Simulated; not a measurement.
Spin states of [Al(Me)(OSiOH3)]+ ([CH3][Al+][O][Si](O)(O)O). Each multiplicity (1, 3) was relaxed separately from this start (or a copy with other small noise):

```xyz
13

Al    -1.0534     0.8782     0.5723
C     -2.5385     1.8644     1.3492
H     -2.9541     1.3001     2.2316
H     -3.3173     2.0074     0.6115
H     -2.2341     2.8708     1.7363
O      0.1429     0.0061    -0.1186
Si     1.3697    -1.0241    -0.7475
O      1.0326    -2.3571     0.0340
O      2.7664    -0.3180    -0.4444
O      1.0650    -1.1008    -2.3005
H      1.0227    -3.2331    -0.3203
H      3.2189    -0.3265     0.3418
H      1.4792    -0.5673    -2.9454
```

Charge 1. Energies are electronic, without zero-point terms. Only these multiplicities were tried. The multiplicity alone is fixed; the spatial state is the one that the search reached.

What spin state does PBE/def2-SVP (unrestricted) prefer here?

Singlet < triplet. The singlet lies lowest; the triplet follows 92.5 kcal/mol above it.

| state | ΔE (kcal/mol) | <S²> | point group | bonding | Hessian |
|---|---|---|---|---|---|
| singlet | 0.0 | 0.00 | C1 | formed Al–O, centre planar with angles of 83°, 131° and 146° (bonds: 1 Al–C, 2 Al–O, 3 C–H, 3 H–O, 4 O–Si) | minimum |
| triplet | 92.5 | 2.00 | C1 | bonds as at the start (1 Al–O, no ring), bent at Al, 100° | minimum |

- singlet: distances Al1–C2 1.916 Å, Al1–O6 1.748 Å, Al1–O8 1.873 Å; angles at Al1 83, 131, 146°.
- triplet: distances Al1–C2 2.096 Å, Al1–O6 1.746 Å; angles at Al1 100°.

singlet: On the way the run lingered on a plateau 25.8 kcal/mol above its end.
